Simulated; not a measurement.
Reactions of `N[SiH2][GaH2]`.

Isolated molecules relaxed with PBE0-D4/def2-TZVP; ΔE leaves out vibrations. CBS: MP2 limit from def2 TZ/QZ plus the TZ coupled-cluster correction, frozen cores. This one scheme is used for every species. DFT in def2-TZVPP. def2 core potentials past Kr. For Ga, Sb, Se outer-core shells are correlated without core-valence functions, which leaves a few kJ/mol of doubt a bond. Scalar relativity is left out up to krypton. Each species was taken in one conformer, which may not be the lowest. Close contacts that the SMILES don't draw, and that count in the energies: Ga···S 2.70 Å in `N[SiH](S)[GaH2]`.

```
                                                                    reaction  ωB97M-V (kJ/mol)
              `N[SiH2][GaH2]` + `[OH][AlH2]` → `[AlH2][O][GaH2]` + `N[SiH3]`               -74
           `N[SiH2][GaH2]` + `[SiH3][SeH]` → `[GaH2][SeH]` + `N[SiH2][SiH3]`               -45
                               `N[SiH2][GaH2]` + H₂S → `S[SiH2][GaH2]` + NH₃               -18
                        `N[SiH2][GaH2]` + CH₃NH₂ → `C[NH][GaH2]` + `N[SiH3]`               -47
             `N[SiH2][GaH2]` + `C[SiH](N)O` → `N[SiH2]N` + `C[SiH](O)[GaH2]`                13
 `N[SiH2][GaH2]` + `C[SiH2][S][SbH2]` → `N[SiH2][SbH2]` + `C[SiH2][S][GaH2]`               -82
`N[SiH2][GaH2]` + `[AlH2][O][SiH2]S` → `N[SiH](S)[GaH2]` + `[AlH2][O][SiH3]`                -5
               `N[SiH2][GaH2]` + `[SiH3]CS` → `[SiH3]C[S][GaH2]` + `N[SiH3]`               -92
                    `N[SiH2][GaH2]` + `B1CO1` → `[GaH2][CH]1BO1` + `N[SiH3]`                13
             `N[SiH2][GaH2]` + `B1[SiH2]S1` → `[SiH3][GaH2]` + `NB1[SiH2]S1`               -74
```

Task: Give the CCSD(T)/CBS values in the same order. (An estimate is asked.)

Result: Computed: -74, -47, -21, -52, 12, -84, -7, -96, 11, -68 kJ/mol.

Largest T1 diagnostic: 0.017, for `B1[SiH2]S1`.

Wall-clock times of runs on species here (3 to 11 atoms): PBE0-D4/def2-TZVPP single point (28 runs), 0.25 to 7.5 s each on 2 to 4 threads; PBE0-D4/def2-TZVP vibrational analysis (25 runs), 2.9 s to 4.6 min each on 2 to 4 threads, plus one NVIDIA H100 GPU for 2 of the runs. They ran on various AMD EPYC, Arm Neoverse and Intel Xeon processors (where recorded). Some hosts and some GPUs were shared, so the times are rough. The program was a development build.
